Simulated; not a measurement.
The numbers below are computed, except where a source is named.
All-electron atom: V+ in [Ar] 3d4. Level of theory: non-relativistic Kohn-Sham, PBEsol, spin-unpolarised, spherical densities, point nucleus (a radial shooting solver on a logarithmic mesh with Libxc functionals).

Local quantities along the radius. ELF = 1/(1 + alpha^2) is the electron localisation function; alpha = (tau - tau_W)/tau_unif compares the Pauli kinetic energy density with that of the uniform gas; s = |grad rho|/(2 (3 pi^2)^(1/3) rho^(4/3)) is the reduced gradient.

r (bohr)	ELF	alpha	s
0.002797	1.000	0.01395	0.3855
0.003613	1.000	0.01467	0.3903
0.00463	1.000	0.01562	0.3963
0.005981	1.000	0.01699	0.4044
0.007665	1.000	0.01886	0.4147
0.009901	1.000	0.02169	0.4287
0.01269	0.999	0.02582	0.4466
0.01639	0.999	0.03257	0.4713
0.021	0.998	0.04354	0.5034
0.02713	0.996	0.06399	0.5478
0.03477	0.990	0.1030	0.6053
0.04491	0.965	0.1908	0.6809
0.05755	0.868	0.3907	0.7601
0.07434	0.576	0.8585	0.7959
0.09526	0.305	1.511	0.6740
0.1231	0.303	1.516	0.4086
0.1577	0.548	0.9082	0.2941
0.2037	0.781	0.5289	0.3700
0.261	0.838	0.4389	0.5411
0.3372	0.694	0.6641	0.7854
0.4321	0.230	1.828	0.8723
0.5582	0.180	2.131	0.3562
0.7153	0.609	0.8011	0.2414
0.9239	0.799	0.5019	0.4421
1.184	0.744	0.5868	0.6934
1.529	0.491	1.019	1.018
1.96	0.185	2.102	1.375
2.532	0.059	3.995	1.744
3.244	0.024	6.316	2.337
4.191	0.008	11.11	3.745
5.37	0.002	24.97	7.027

On this mesh the ELF has minima near r = 0.11, 0.49 bohr, which separate the shells, and maxima near 0.26 (0.84), 0.92 (0.80).

The calculation behind this took 0.06 s of wall time on one thread (processor not recorded).
